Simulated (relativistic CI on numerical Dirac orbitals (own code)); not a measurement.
# Calculated levels, Cf XLVIII

Calculated at this level of theory: Dirac-Coulomb-Breit CI, separate exchange-only KLI orbitals for each configuration, model QED (radiative potential, 1s self-energy scaled to tabulated hydrogen-like ionisation energies), unscaled Slater integrals (own radial code, finite nucleus).

Configuration list (outside the closed core [Ar] 3d10): 4s²4p⁶4d¹⁰4f⁵, 4s²4p⁶4d⁹4f⁶, 4s²4p⁶4d¹⁰4f⁴5s, 4s²4p⁵4d¹⁰4f⁶, 4s²4p⁶4d¹⁰4f⁴5p, 4s²4p⁶4d¹⁰4f³5s², 4s4p⁶4d¹⁰4f⁶, 4s²4p⁶4d¹⁰4f³5s5p, 4s²4p⁶4d¹⁰4f⁴5d, 4s²4p⁶4d¹⁰4f³5p², 4s²4p⁶4d¹⁰4f³5s5d, 4p⁶4d¹⁰4f⁷, 4s²4p⁶4d¹⁰4f⁴6p. Levels of other configurations are missing.

| No. | Configuration | Term | J | E (eV) | % | Landé g | jj configuration (%) |
| --- | --- | --- | --- | --- | --- | --- | --- |
| 41 | 4s²4p⁶4d¹⁰4f⁵ | ⁴D° | 7/2 | 47.9708 | 25 | 1.124 | 4f5/2^3 4f7/2^2 (78) |
| 42 | 4s²4p⁶4d¹⁰4f⁵ | ⁴G° | 5/2 | 48.1202 | 38 | 1.118 | 4f5/2^3 4f7/2^2 (91) |
| 43 | 4s²4p⁶4d¹⁰4f⁵ | ²H° | 11/2 | 48.8264 | 40 | 1.004 | 4f5/2^3 4f7/2^2 (91) |
| 44 | 4s²4p⁶4d¹⁰4f⁵ | ²D° | 3/2 | 49.4573 | 27 | 1.271 | 4f5/2^3 4f7/2^2 (94) |
| 45 | 4s²4p⁶4d¹⁰4f⁵ | ⁴H° | 7/2 | 49.5013 | 28 | 0.933 | 4f5/2^3 4f7/2^2 (89) |
| 46 | 4s²4p⁶4d¹⁰4f⁵ | ⁴F° | 9/2 | 50.4844 | 24 | 1.037 | 4f5/2^3 4f7/2^2 (83) |
| 47 | 4s²4p⁶4d¹⁰4f⁵ | ²H° | 11/2 | 50.5148 | 31 | 1.060 | 4f5/2^3 4f7/2^2 (88) |
| 48 | 4s²4p⁶4d¹⁰4f⁵ | ²D° | 5/2 | 50.9891 | 34 | 1.200 | 4f5/2^3 4f7/2^2 (94) |
| 49 | 4s²4p⁶4d¹⁰4f⁵ | ⁴G° | 7/2 | 51.2052 | 30 | 1.115 | 4f5/2^3 4f7/2^2 (83) |
| 50 | 4s²4p⁶4d¹⁰4f⁵ | ²I° | 13/2 | 51.5670 | 31 | 1.047 | 4f5/2^3 4f7/2^2 (91) |
| 51 | 4s²4p⁶4d¹⁰4f⁵ | ⁴D° | 3/2 | 54.6094 | 35 | 1.125 | 4f5/2^3 4f7/2^2 (73) |
| 52 | 4s²4p⁶4d¹⁰4f⁵ | ⁴P° | 1/2 | 54.7517 | 53 | 1.489 | 4f5/2^3 4f7/2^2 (93) |
| 53 | 4s²4p⁶4d¹⁰4f⁵ | ⁶H° | 13/2 | 54.9200 | 32 | 1.097 | 4f5/2^2 4f7/2^3 (53) |
| 54 | 4s²4p⁶4d¹⁰4f⁵ | ⁴G° | 9/2 | 55.2451 | 22 | 1.027 | 4f5/2^3 4f7/2^2 (76) |
| 55 | 4s²4p⁶4d¹⁰4f⁵ | ⁴I° | 11/2 | 55.5906 | 28 | 1.070 | 4f5/2^2 4f7/2^3 (72) |
| 56 | 4s²4p⁶4d¹⁰4f⁵ | ⁶H° | 15/2 | 55.7792 | 37 | 1.093 | 4f5/2^2 4f7/2^3 (88) |
| 57 | 4s²4p⁶4d¹⁰4f⁵ | ⁶P° | 7/2 | 56.0392 | 34 | 1.209 | 4f5/2^3 4f7/2^2 (63) |
| 58 | 4s²4p⁶4d¹⁰4f⁵ | ⁴K° | 17/2 | 57.3596 | 53 | 1.086 | 4f5/2^2 4f7/2^3 (54) |
| 59 | 4s²4p⁶4d¹⁰4f⁵ | ⁴G° | 5/2 | 58.4473 | 36 | 0.883 | 4f5/2^2 4f7/2^3 (91) |
| 60 | 4s²4p⁶4d¹⁰4f⁵ | ²K° | 13/2 | 58.8141 | 22 | 1.051 | 4f5/2^3 4f7/2^2 (57) |
| 61 | 4s²4p⁶4d¹⁰4f⁵ | ⁴H° | 7/2 | 58.8350 | 32 | 1.024 | 4f5/2^2 4f7/2^3 (83) |
| 62 | 4s²4p⁶4d¹⁰4f⁵ | ⁴H° | 11/2 | 59.0921 | 20 | 1.079 | 4f5/2^3 4f7/2^2 (59) |
| 63 | 4s²4p⁶4d¹⁰4f⁵ | ²G° | 9/2 | 59.1998 | 32 | 1.065 | 4f5/2^2 4f7/2^3 (53) |
| 64 | 4s²4p⁶4d¹⁰4f⁵ | ⁴M° | 19/2 | 59.7661 | 59 | 1.040 | 4f5/2^2 4f7/2^3 (97) |
| 65 | 4s²4p⁶4d¹⁰4f⁵ | ⁴K° | 15/2 | 60.0100 | 45 | 1.064 | 4f5/2^2 4f7/2^3 (75) |
| 66 | 4s²4p⁶4d¹⁰4f⁵ | ⁴G° | 9/2 | 60.4321 | 24 | 1.074 | 4f5/2^2 4f7/2^3 (55) |
| 67 | 4s²4p⁶4d¹⁰4f⁵ | ⁴K° | 17/2 | 60.5117 | 33 | 1.058 | 4f5/2^2 4f7/2^3 (59) |
| 68 | 4s²4p⁶4d¹⁰4f⁵ | ⁴D° | 3/2 | 61.2118 | 33 | 1.106 | 4f5/2^2 4f7/2^3 (74) |
| 69 | 4s²4p⁶4d¹⁰4f⁵ | ⁴M° | 21/2 | 61.4241 | 52 | 1.046 | 4f5/2^2 4f7/2^3 (95) |
| 70 | 4s²4p⁶4d¹⁰4f⁵ | ⁴I° | 9/2 | 61.5286 | 28 | 1.047 | 4f5/2^2 4f7/2^3 (79) |

Energies count from the lowest computed level; ° marks odd parity. Filled j subshells are mostly left out of the jj labels.

The mean weight of the leading LS term, summed over parents, in these 30 levels is 34 %, and that of the leading jj configuration (from the same eigenvectors) 78 %, so jj coupling describes them better and the LS labels are nominal.

At this charge energies of transitions that change n are usually good to better than 1 %, and those within a shell (Δn = 0) to a few per cent.

LS names give the leading component of a level, which can be under half, so a name can repeat, a term be missing and a line seem to break the LS rules.

Cost: the run behind this needed 21 s of wall time on one thread (processor not recorded).
